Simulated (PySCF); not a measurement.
Species: Cu(NH3)Ph, C6H8CuN (singlet state).
Bonds: Cu1–N2, Cu1–C6, C6–C7, C6–C11, C7–C8, C8–C9, C9–C10, C10–C11. Hydrogens: H3, H4, H5 on N2; H12 on C7; H13 on C8; H14 on C9; H15 on C10; H16 on C11.

The closed-shell ground state was solved at several levels (PySCF, density fitting, gas phase, non-relativistic). Geometry: PBE0-D3(BJ)/def2-SVP; no solvent, vibrations or thermal averaging.

| level | basis functions | total energy (Eh) | HOMO (eV) | LUMO (eV) | gap (eV) | dipole (D) |
| --- | --- | --- | --- | --- | --- | --- |
| B3LYP/pcSseg-1 (pcSseg-2 on Cu) | 232 | -1928.8208 | -5.56 | -0.56 | 5.00 | 7.76 |
| PBE/pcJ-1 (pcSseg-1 on Cu) | 314 | -1927.9876 | -4.49 | -1.05 | 3.44 | 7.66 |
| PBE0/def2-SVPD | 238 | -1927.7388 | -5.68 | -0.80 | 4.88 | 7.79 |
| PBE0/pcSseg-1 (pcSseg-2 on Cu) | 232 | -1928.1637 | -5.71 | -0.20 | 5.51 | 7.89 |

**Question.** What might PBE/pcSseg-1 (pcSseg-2 on Cu) (232 basis functions) give for the same quantities?

**Answer.** Total energy -1928.1567 Eh, HOMO -4.58 eV, LUMO -1.05 eV, gap 3.53 eV, dipole 7.51 D.

**Question.** Over all these levels, which gives the widest orbital gap and which the narrowest?

**Answer.** PBE0/pcSseg-1 (pcSseg-2 on Cu) (global hybrid, 25 % exact exchange) has the widest, 5.51 eV, and PBE/pcJ-1 (pcSseg-1 on Cu) (GGA) the narrowest, 3.44 eV. Functional and basis both differ between the two, so the spread mixes both effects.

**Question.** In the pcSseg-1 (pcSseg-2 on Cu) basis, how does the gap go with the fixed share of exact exchange?

**Answer.** PBE (0 %) 3.53 eV; B3LYP (20 %) 5.00 eV; PBE0 (25 %) 5.51 eV. Each rise in the share widens the gap here.

**Question.** How far do the dipole and the HOMO energy spread over the levels?

**Answer.** The dipole runs from 7.51 to 7.89 D (mean 7.72 D) and the HOMO from -5.71 to -4.49 eV.

Wall times with 16 atoms in the input: B3LYP/pcSseg-1 Cu:pcSseg-2 NMR shielding, 30 s; PBE0/pcSseg-1 Cu:pcSseg-2 NMR shielding, 41 s; PBE/pcSseg-1 Cu:pcSseg-2 NMR shielding, 50 s; PBE/pcJ-1 Cu:pcSseg-1 indirect spin-spin coupling, 57 s; TDDFT PBE0/def2-SVPD, 3 min. They ran on one thread of Intel Xeon 6975P-C. The times give a sense of scale, and aren't a controlled comparison. The hosts were shared with other jobs.
